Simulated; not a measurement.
The numbers below are computed, except where a source is named.
U2+, 90 electrons, occupied as [Rn] 5f4.

Level of theory: scalar-relativistic Kohn-Sham, MS2 meta-GGA, spin-polarised, spherical densities, finite nucleus; open shells are filled with parallel spins first (spin-orbit coupling, left out, can overturn this in heavy ions); meta-GGA in the generalised Kohn-Sham scheme; Fermi nuclear charge, rms radius 5.8571 fm (a radial shooting solver on a logarithmic mesh with Libxc functionals).

Energy parts (eV):
total: -760839.13
kinetic: 893593.84
electron-nucleus: -1924115.01
Hartree: 282468.67
exchange-correlation: -12786.62

Orbitals (lengths in bohr, moments of r in powers of bohr; <r^-3> diverges for s and p1/2; r(90%) holds 90 % of the orbital's charge):
orbital	occ.	eigenvalue (eV)	<r^-3>	<1/r>	r(90%)	<r^4>
1s down	1	-115997.8	-	122.6	0.0253	1.960e-07
1s up	1	-115997.8	-	122.6	0.0253	1.960e-07
2s up	1	-21710.37	-	28.91	0.0895	0.00002681
2s down	1	-21710.36	-	28.91	0.0895	0.00002681
2p up	3	-18043.05	47490	24.15	0.0874	0.00002441
2p down	3	-18043.04	47490	24.15	0.0874	0.00002441
3s up	1	-5493.552	-	10.66	0.217	0.0009445
3s down	1	-5493.326	-	10.66	0.217	0.0009444
3p up	3	-4473.120	11510	9.321	0.227	0.001128
3p down	3	-4472.853	11520	9.321	0.227	0.001128
3d up	5	-3585.540	1279	8.645	0.214	0.0008724
3d down	5	-3585.308	1279	8.645	0.214	0.0008723
4s up	1	-1410.114	-	4.647	0.457	0.01907
4s down	1	-1409.935	-	4.646	0.457	0.01907
4p up	3	-1076.079	3024	4.095	0.497	0.02646
4p down	3	-1075.918	3023	4.094	0.497	0.02646
4d up	5	-738.5783	306.5	3.698	0.529	0.03339
4d down	5	-738.3661	306.5	3.698	0.529	0.03337
4f up	7	-381.8015	68.37	3.352	0.550	0.03881
4f down	7	-381.4445	68.38	3.352	0.549	0.03873
5s up	1	-319.4022	-	2.083	0.943	0.3496
5s down	1	-318.5969	-	2.086	0.942	0.3475
5p up	3	-217.1469	701.9	1.799	1.07	0.5771
5p down	3	-215.9554	706.4	1.804	1.07	0.5717
5d up	5	-108.8280	57.78	1.489	1.29	1.213
5d down	5	-106.9890	58.48	1.496	1.29	1.205
6s up	1	-58.7303	-	0.8829	2.11	8.728
6s down	1	-56.8856	-	0.8703	2.14	9.215
6p up	3	-34.7519	109.1	0.7014	2.64	21.01
6p down	3	-33.3318	105.2	0.6935	2.66	21.76
5f up	4	-14.0628	5.073	0.8868	2.51	19.05
5f down	0	-11.5790	5.014	0.8754	2.64	24.47

The highest occupied level is 5f up at -14.063 eV. The spin density at the nucleus is 23.05 e/bohr^3 (1s 0.13, 2s -0.69, 3s -9.30, 4s 7.78, 5s -20.95, 6s 46.08). For comparison, the ionisation energy in NIST's Atomic Spectra Database is 19.8 eV (measured). In exact Kohn-Sham theory the highest level is minus the ionisation energy, but local and semilocal functionals leave it too shallow, through self-interaction and a potential that decays too fast; potentials with the right tail come closer.

Cost: the run behind this took 0.39 s of wall time on one thread (processor not recorded).
